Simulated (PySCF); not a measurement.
C5H15Si2, charge +1, singlet, geometry from GFN2-xTB (a state made from the parent by changing its charge). Base run: MP2/6-31G in PySCF.

Input for PySCF:
```python
from pyscf import gto, scf, mp

mol = gto.Mole()
mol.atom = '''
    C     2.290173   -0.982544    1.328079
    Si    1.258017   -0.035864    0.051350
    C     2.449701    0.824145   -1.145291
    Si   -1.142598    0.038370   -0.044372
    C    -1.642585   -1.411697   -1.173861
    C    -1.738430   -0.173547    1.752047
    C    -1.580018    1.742668   -0.772886
    H     1.688313   -1.360346    2.152025
    H     2.784413   -1.839241    0.871373
    H     3.072167   -0.355053    1.754698
    H     3.209607    0.136718   -1.516061
    H     1.940078    1.245948   -2.009151
    H     2.974433    1.641262   -0.651595
    H    -1.320151   -2.370873   -0.777940
    H    -2.723975   -1.456072   -1.273463
    H    -1.234792   -1.312022   -2.176089
    H    -1.362185    0.608922    2.405497
    H    -1.441057   -1.130178    2.172602
    H    -2.823460   -0.131097    1.797074
    H    -1.182401    1.875443   -1.775193
    H    -2.658514    1.857888   -0.841690
    H    -1.211385    2.559457   -0.158301
'''
mol.basis = '6-31g'
mol.charge = 1
mol.spin = 0
mol.verbose = 4
mol.build()

mf = scf.RHF(mol)
mf.kernel()

pt = mp.MP2(mf)
pt.kernel()
print('E(MP2) = %.10f' % pt.e_tot)
```

Variants of this job, named by their change:

```json
[
 {"change": "base", "ΔE vs base (kcal/mol)": "0.000", "MP2 correlation (Eh)": "-0.56790", "basis functions": "101", "core-seconds (rough)": "7", "outcome": "converged"},
 {"change": "method = ccsd(t)", "ΔE vs base (kcal/mol)": "-", "MP2 correlation (Eh)": "-", "basis functions": "-", "core-seconds (rough)": "-", "outcome": "cut at the time limit"},
 {"change": "frozen = 16", "ΔE vs base (kcal/mol)": "[?]", "MP2 correlation (Eh)": "[?]", "basis functions": "101", "core-seconds (rough)": "6", "outcome": "converged"},
 {"change": "cart = on", "ΔE vs base (kcal/mol)": "0.000", "MP2 correlation (Eh)": "-0.56790", "basis functions": "101", "core-seconds (rough)": "10", "outcome": "converged"},
 {"change": "method = cisd", "ΔE vs base (kcal/mol)": "25.29", "MP2 correlation (Eh)": "-", "basis functions": "101", "core-seconds (rough)": "60", "outcome": "converged"},
 {"change": "method = ccsd", "ΔE vs base (kcal/mol)": "[?]", "MP2 correlation (Eh)": "-0.56790", "basis functions": "101", "core-seconds (rough)": "90", "outcome": "converged"},
 {"change": "density fitting = JK and correlation", "ΔE vs base (kcal/mol)": "0.220", "MP2 correlation (Eh)": "-0.56759", "basis functions": "101", "core-seconds (rough)": "3", "outcome": "converged"},
 {"change": "frozen = 14", "ΔE vs base (kcal/mol)": "9.78", "MP2 correlation (Eh)": "-0.55232", "basis functions": "101", "core-seconds (rough)": "6", "outcome": "converged"},
 {"change": "frozen = 15", "ΔE vs base (kcal/mol)": "10.13", "MP2 correlation (Eh)": "-0.55175", "basis functions": "101", "core-seconds (rough)": "8", "outcome": "converged"}
]
```

Problem. Fill in the missing entries.

Solution. 
- frozen = 16, ΔE vs base (kcal/mol): 31.13
- frozen = 16, MP2 correlation (Eh): -0.51829
- method = ccsd, ΔE vs base (kcal/mol): -53.55
